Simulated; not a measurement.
Cu3+, configuration [Ar] 3d8. Calculated with a radial shooting solver on a logarithmic mesh with Libxc functionals: scalar-relativistic Kohn-Sham, PBEsol, spin-unpolarised, spherical densities, point nucleus.

Unscreened Slater integrals over Kohn-Sham orbitals (eV).

integral    value
F0(3d,3d)  29.427
F2(3d,3d)  13.656
F4(3d,3d)  8.5032
F0(3d,3p)  31.174
F2(3d,3p)  14.752
G1(3d,3p)  18.202
G3(3d,3p)  11.069
F0(3d,3s)  31.758
G2(3d,3s)  13.833
F0(3d,2p)  40.985
F2(3d,2p)  8.1024
G1(3d,2p)  6.1218
G3(3d,2p)  3.4801
F0(3p,3p)  33.374
F2(3p,3p)  16.675
F0(3p,3s)  34.018
G1(3p,3s)  22.512
F0(3p,2p)  45.394
F2(3p,2p)  9.1072
G0(3p,2p)  3.5197
G2(3p,2p)  3.7083
F0(3s,3s)  34.722
F0(3s,2p)  46.261
G1(3s,2p)  3.8039
F0(2p,2p)  120.31
F2(2p,2p)  56.743

Derived for the open shells (J is the average intra-shell exchange parameter used in DFT+U). 3d: Racah B = F2/49 - 5 F4/441 = 0.1823 eV, C = 35 F4/441 = 0.6749 eV, C/B = 3.70, F4/F2 = 0.623, J = (F2 + F4)/14 = 1.583 eV.

The run behind this took 0.11 s on one thread (processor not recorded).
